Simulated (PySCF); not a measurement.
Isomers of C6H9FSSi, one GFN2-xTB conformer each. Single-point energies are computed at PBE0/pcSseg-1 (PySCF, gas phase, no added dispersion term), electronic only.

```csv
SMILES,GFN2-xTB relative energy (kJ/mol)
CCc1cc([SiH3])sc1F,24.9
Fc1csc(CC[SiH3])c1,32.2
C=C(C#CC[SiH2]S)CF,156.2
C#C[C@@H]1C[C@]1(CF)S[SiH3],152.5
C#C[C@@H]1CSC[C@H](F)[SiH2]1,194.5
C#C[C@@H](C)[C@@H]1SC[Si@@H]1F,75.1
C#C[C@@H]1CSC[C@@H](F)[SiH2]1,204.2
C=C1CC(F)=C(S[SiH3])C1,0.0
```

Conformers: `[CH3:1][CH2:2][c:3]1[cH:4][c:5]([SiH3:6])[s:7][c:8]1[F:9]` with C1–C2–C3–C4 89°; `[F:1][c:2]1[cH:3][s:4][c:5]([CH2:6][CH2:7][SiH3:8])[cH:9]1` with S4–C5–C6–C7 105°, C5–C6–C7–Si8 -59°; `[CH2:1]=[C:2]([C:3]#[C:4][CH2:5][SiH2:6][SH:7])[CH2:8][F:9]` with C4–C5–Si6–S7 -63°, C5–Si6–S7–H 180°, C1–C2–C8–F9 0°; `[CH:1]#[C:2][C@@H:3]1[CH2:4][C@:5]1([CH2:6][F:7])[S:8][SiH3:9]` with C4–C5–C6–F7 137°, C4–C5–S8–Si9 -147°; `[CH:1]#[C:2][C@@H:3]1[CH2:4][S:5][CH2:6][C@H:7]([F:8])[SiH2:9]1` with C2–C3–C4–S5 174°, C3–C4–S5–C6 71°, C4–S5–C6–C7 -71°, S5–C6–C7–F8 -175°; `[CH:1]#[C:2][C@@H:3]([CH3:4])[C@@H:5]1[S:6][CH2:7][Si@@H:8]1[F:9]` with C2–C3–C5–S6 173°; `[CH:1]#[C:2][C@@H:3]1[CH2:4][S:5][CH2:6][C@@H:7]([F:8])[SiH2:9]1` with C2–C3–C4–S5 170°, C3–C4–S5–C6 72°, C4–S5–C6–C7 -65°, S5–C6–C7–F8 -67°; `[CH2:1]=[C:2]1[CH2:3][C:4]([F:5])=[C:6]([S:7][SiH3:8])[CH2:9]1` with C4–C6–S7–Si8 0°.

Task: What does PBE0/pcSseg-1 give for the same structures?

Result: 
| SMILES | PBE0/pcSseg-1 E (Eh) | PBE0/pcSseg-1 (kJ/mol) | GFN2-xTB (kJ/mol) | point group |
| --- | --- | --- | --- | --- |
| C#C[C@@H](C)[C@@H]1SC[Si@@H]1F | -1020.86067 | 0.0 | 75.1 | C1 |
| CCc1cc([SiH3])sc1F | -1020.85756 | 8.2 | 24.9 | C1 |
| Fc1csc(CC[SiH3])c1 | -1020.85458 | 16.0 | 32.2 | C1 |
| C=C1CC(F)=C(S[SiH3])C1 | -1020.84944 | 29.5 | 0.0 | Cs |
| C=C(C#CC[SiH2]S)CF | -1020.81634 | 116.4 | 156.2 | C1 |
| C#C[C@@H]1CSC[C@H](F)[SiH2]1 | -1020.80135 | 155.8 | 194.5 | C1 |
| C#C[C@@H]1CSC[C@@H](F)[SiH2]1 | -1020.79973 | 160.0 | 204.2 | C1 |
| C#C[C@@H]1C[C@]1(CF)S[SiH3] | -1020.78415 | 200.9 | 152.5 | C1 |

GFN2-xTB puts C=C1CC(F)=C(S[SiH3])C1 lowest instead; measured from each level's own lowest isomer, the values differ by up to 75.1 kJ/mol (C#C[C@@H](C)[C@@H]1SC[Si@@H]1F: 75.1 against 0.0). As drawn, the lowest has a four-membered ring, an Si–F bond and an Si–C bond, which the highest lacks; the highest has a three-membered ring, which the lowest lacks. Neighbours about 10 kJ/mol apart or less (C#C[C@@H](C)[C@@H]1SC[Si@@H]1F and CCc1cc([SiH3])sc1F; CCc1cc([SiH3])sc1F and Fc1csc(CC[SiH3])c1; C#C[C@@H]1CSC[C@H](F)[SiH2]1 and C#C[C@@H]1CSC[C@@H](F)[SiH2]1) can change places with a better method, another conformer or zero-point energy. C#C[C@@H]1CSC[C@H](F)[SiH2]1 and C#C[C@@H]1CSC[C@@H](F)[SiH2]1 are stereoisomers, 4.2 kJ/mol apart in the conformers taken.

Task: Which frontier levels, dipoles and rotational constants go with these structures?

Result: 
| SMILES | HOMO (eV, PBE0/pcSseg-1) | LUMO (eV) | dipole (D) | A, B, C (MHz) |
| --- | --- | --- | --- | --- |
| C#C[C@@H](C)[C@@H]1SC[Si@@H]1F | -6.68 | -0.21 | 1.10 | 1521, 1066, 685.9 |
| CCc1cc([SiH3])sc1F | -6.71 | -0.71 | 1.58 | 1980, 748.2, 572.9 |
| Fc1csc(CC[SiH3])c1 | -6.80 | -0.59 | 1.69 | 2001, 692.1, 650.3 |
| C=C1CC(F)=C(S[SiH3])C1 | -6.25 | -0.04 | 1.13 | 2598, 713.7, 567.6 |
| C=C(C#CC[SiH2]S)CF | -6.84 | -0.71 | 3.27 | 1943, 471.6, 395.4 |
| C#C[C@@H]1CSC[C@H](F)[SiH2]1 | -6.89 | 0.22 | 1.15 | 1687, 894.0, 616.6 |
| C#C[C@@H]1CSC[C@@H](F)[SiH2]1 | -6.68 | 0.37 | 2.43 | 1793, 900.1, 669.5 |
| C#C[C@@H]1C[C@]1(CF)S[SiH3] | -6.86 | 0.42 | 1.46 | 1299, 1132, 839.1 |

Timing: 8 timed runs behind this (PBE0/pcSseg-1 NMR shielding; inputs of 18 atoms) needed 67 to 84 s of wall time each (median 76 s), on one thread of Arm Neoverse N1 (where recorded). Some hosts were shared with other jobs, which can slow a run.
